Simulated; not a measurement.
**Reading a saddle point**

A first-order saddle point of CH4ClGaO, closed shell, PBE0-D4/def2-TZVP, with one imaginary mode of 1514i cm⁻¹:

```
8
angstrom
Ga -0.6981 0.3696 -1.1103
C 0.4760 -0.1825 0.7396
O -1.0602 -1.2958 -1.1763
H -0.2292 -0.9833 -0.0595
Cl -0.6121 2.4219 -1.5502
H -0.0289 0.5017 1.4256
H 1.4262 0.2448 0.4100
H 0.7262 -1.0765 1.3212
```

Computed with an electronic-structure code (basis: def2-TZVPP and def2-QZVPP); correlated methods freeze the cores. Filled d shells of the heavier atoms are correlated. The def2 sets are not built for correlating such inner shells, so the correlated values are less sure here. Extrapolation: Hartree–Fock as exp(−7.88 √X), correlation as X^−2.97.

**Question.** Which contacts change along the imaginary mode, and what lies on either side? (A judgement: the text doesn't fix the answer.)

**Answer.** The calculation gives: The step is CH₄ClGaO ([CH3][Ga]([OH])[Cl]) → GaClO + CH₄, with the molecules in contact on both sides. Shortening one way: C2–H4; lengthening the same way: Ga1–C2, O3–H4.
```csv
pair,one side (Å),saddle (Å),other side (Å)
C2–H4,3.42,1.33,1.09
Ga1–C2,1.95,2.26,3.25
O3–H4,0.96,1.43,2.84
```

**Question.** Which side is lower, and how far does the saddle lie above each? (To be estimated.)

**Answer.** The calculation gives: The side with Ga1–C2, O3–H4 short is lower by 209.1 kJ/mol; the saddle lies 321.7 kJ/mol above it and 112.7 kJ/mol above the other (CCSD(T) at an estimated basis limit (MP2 extrapolated from triple and quadruple zeta, plus CCSD(T) − MP2 in triple zeta); electronic energies).

T1 diagnostic: at most 0.021.

Labels in which every atom is bracketed show which atoms are joined, not bond orders.

For scale, one of the runs: CCSD(T)/def2-TZVPP, 208 basis functions (an equivalent command: `dft run in.yaml --threads 4`). Hardware: 4 CPU threads, shared host. Wall time 86 s; peak host memory 2.8 GiB.
